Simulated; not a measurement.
Results of a calculation; reference values are marked as such.
Ra II, 87 electrons, occupied as [Rn] 7s1.

Level of theory: Dirac Kohn-Sham, PBEsol, spin-unpolarised, spherical densities, finite nucleus; Fermi nuclear charge, rms radius 5.7211 fm (a radial shooting solver on a logarithmic mesh with Libxc functionals).

Energy parts (hartree):
part                       energy
total                 -25032.1784
kinetic                29948.6467
electron-nucleus      -63977.3929
Hartree                 9431.5523
exchange-correlation    -434.9845

Orbitals (lengths in bohr, moments of r in powers of bohr; <r^-3> diverges for s and p1/2; r(90%) holds 90 % of the orbital's charge):
| orbital | occ. | eigenvalue (hartree) | <r^2> | <r^-3> | <r> | r(90%) | small-component weight |
|---|---|---|---|---|---|---|---|
| 1s1/2 | 2 | -3817.219 | 0.0002966 | - | 0.01457 | 0.0269 | 1.15e-01 |
| 2s1/2 | 2 | -701.0477 | 0.004401 | - | 0.06048 | 0.0954 | 2.68e-02 |
| 2p1/2 | 2 | -675.5847 | 0.003057 | - | 0.04922 | 0.0829 | 2.70e-02 |
| 2p3/2 | 4 | -562.6415 | 0.004228 | 30070 | 0.05890 | 0.0957 | 2.32e-02 |
| 3s1/2 | 2 | -174.0163 | 0.02846 | - | 0.1573 | 0.232 | 9.14e-03 |
| 3p1/2 | 2 | -162.3325 | 0.02566 | - | 0.1481 | 0.224 | 9.10e-03 |
| 3p3/2 | 4 | -136.6267 | 0.03186 | 7315 | 0.1656 | 0.248 | 7.99e-03 |
| 3d3/2 | 4 | -117.6056 | 0.02405 | 1295 | 0.1432 | 0.223 | 7.88e-03 |
| 3d5/2 | 6 | -112.2723 | 0.02571 | 1022 | 0.1484 | 0.229 | 7.60e-03 |
| 4s1/2 | 2 | -42.82198 | 0.1336 | - | 0.3439 | 0.493 | 3.25e-03 |
| 4p1/2 | 2 | -37.61180 | 0.1340 | - | 0.3430 | 0.498 | 3.16e-03 |
| 4p3/2 | 4 | -31.06424 | 0.1629 | 1878 | 0.3787 | 0.548 | 2.73e-03 |
| 4d3/2 | 4 | -22.62084 | 0.1648 | 308.3 | 0.3780 | 0.561 | 2.52e-03 |
| 4d5/2 | 6 | -21.40422 | 0.1743 | 237.0 | 0.3889 | 0.577 | 2.42e-03 |
| 4f5/2 | 6 | -10.34829 | 0.1749 | 56.30 | 0.3851 | 0.602 | 2.07e-03 |
| 4f7/2 | 8 | -10.04579 | 0.1799 | 52.97 | 0.3907 | 0.610 | 2.03e-03 |
| 5s1/2 | 2 | -9.06766 | 0.6002 | - | 0.7325 | 1.04 | 9.85e-04 |
| 5p1/2 | 2 | -7.12523 | 0.6628 | - | 0.7680 | 1.10 | 8.95e-04 |
| 5p3/2 | 4 | -5.68543 | 0.8107 | 410.3 | 0.8495 | 1.21 | 7.54e-04 |
| 5d3/2 | 4 | -2.85960 | 1.093 | 52.76 | 0.9793 | 1.44 | 5.67e-04 |
| 5d5/2 | 6 | -2.65530 | 1.164 | 39.92 | 1.010 | 1.48 | 5.36e-04 |
| 6s1/2 | 2 | -1.48606 | 3.143 | - | 1.676 | 2.39 | 2.18e-04 |
| 6p1/2 | 2 | -0.97109 | 4.102 | - | 1.908 | 2.76 | 1.67e-04 |
| 6p3/2 | 4 | -0.76153 | 5.253 | 57.59 | 2.158 | 3.13 | 1.30e-04 |
| 7s1/2 | 1 | -0.28298 | 20.54 | - | 4.287 | 6.15 | 3.41e-05 |

The highest occupied level is 7s1/2 at -7.700 eV. The electron density at the nucleus is 4.428e+06 e/bohr^3. Summed over all electrons, <r^2> = 79.07 bohr^2, which gives a Langevin (diamagnetic) susceptibility term of -62.6 x 10^-6 cm^3/mol.

Time and hardware: the calculation behind this took 0.23 s (wall time) on one thread (processor not recorded).
